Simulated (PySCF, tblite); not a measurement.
Isomers of C3H9N3Si2, one GFN2-xTB conformer each. Single-point energies are computed at PBE0/pcSseg-1 (PySCF, gas phase, no added dispersion term), electronic only.

Question: Rank them by PBE0/pcSseg-1 energy, lowest first (kcal/mol).
A. `[CH2:1]=[N:2][Si@@:3]([CH3:4])([NH2:5])[SiH2:6][C:7]#[N:8]` with C1–N2–Si3–C4 117°, N2–Si3–N5–H 59° and -75°, N2–Si3–Si6–C7 34°
B. `[CH3:1][N:2]1[CH2:3][Si@H:4]([C:5]#[N:6])[NH:7][SiH2:8]1` with C1–N2–C3–Si4 179°, N2–C3–Si4–C5 126°, C3–Si4–N7–Si8 -5°, Si4–N7–Si8–N2 -2°
C. `[N:1]#[C:2][Si@H:3]1[NH:4][CH2:5][CH2:6][NH:7][SiH2:8]1` with C2–Si3–N4–C5 160°, Si3–N4–C5–C6 -64°, N4–C5–C6–N7 73°, C5–C6–N7–Si8 -66°
D. `[N:1]#[C:2][Si@@H:3]1[NH:4][CH2:5][CH2:6][N:7]1[SiH3:8]` with C2–Si3–N4–C5 -135°, Si3–N4–C5–C6 33°, N4–C5–C6–N7 -35°, C5–C6–N7–Si8 -168°

Answer: B (0.0), D (7.4), C (21.0), A (21.0).

As drawn, the highest has a C=N bond and an Si–Si bond, which the lowest lacks. Neighbours under 2.5 kcal/mol apart (N#C[Si@H]1NCCN[SiH2]1 and C=N[Si@@](C)(N)[SiH2]C#N) can change places with a better method, another conformer or zero-point energy. GFN2-xTB itself gives, in the same order: 5.1, 0.0, 26.8, 59.0. GFN2-xTB puts N#C[Si@@H]1NCCN1[SiH3] lowest instead; measured from each level's own lowest isomer, the values differ by up to 38.0 kcal/mol (C=N[Si@@](C)(N)[SiH2]C#N: 59.0 against 21.0).

Question: Which frontier levels, dipoles and rotational constants go with these structures?

Answer: 
```csv
SMILES,"HOMO (eV, PBE0/pcSseg-1)",LUMO (eV),dipole (D),"A, B, C (MHz)"
CN1C[Si@H](C#N)N[SiH2]1,-6.58,-0.68,3.82,"2703, 930.2, 792.4"
N#C[Si@@H]1NCCN1[SiH3],-7.10,-0.71,4.64,"1674, 1332, 835.7"
N#C[Si@H]1NCCN[SiH2]1,-6.90,-0.90,5.03,"2326, 1048, 814.1"
C=N[Si@@](C)(N)[SiH2]C#N,-6.98,-1.02,3.71,"1784, 1014, 829.2"
```

Question: What happens when harmonic zero-point energies from GFN2-xTB frequencies are added?

Answer: 
```json
{"SMILES": "CN1C[Si@H](C#N)N[SiH2]1", "ZPE (kcal/mol)": "75.0", "electronic (kcal/mol)": "0.0", "with ZPE (kcal/mol)": "0.0"}
{"SMILES": "N#C[Si@@H]1NCCN1[SiH3]", "ZPE (kcal/mol)": "74.4", "electronic (kcal/mol)": "7.4", "with ZPE (kcal/mol)": "6.8"}
{"SMILES": "N#C[Si@H]1NCCN[SiH2]1", "ZPE (kcal/mol)": "75.7", "electronic (kcal/mol)": "21.0", "with ZPE (kcal/mol)": "21.7"}
{"SMILES": "C=N[Si@@](C)(N)[SiH2]C#N", "ZPE (kcal/mol)": "73.5", "electronic (kcal/mol)": "21.0", "with ZPE (kcal/mol)": "19.5"}
```

The zero-point energies span 2.2 kcal/mol. The lowest isomer stays, but the order above it changes.

Wall times with 17 atoms in the input: PBE0/pcSseg-1 NMR shielding in PySCF (4 runs), 50 s to 2 min each. They ran on one thread of various Arm Neoverse and Intel Xeon processors. The hosts were shared, so the times are rough.
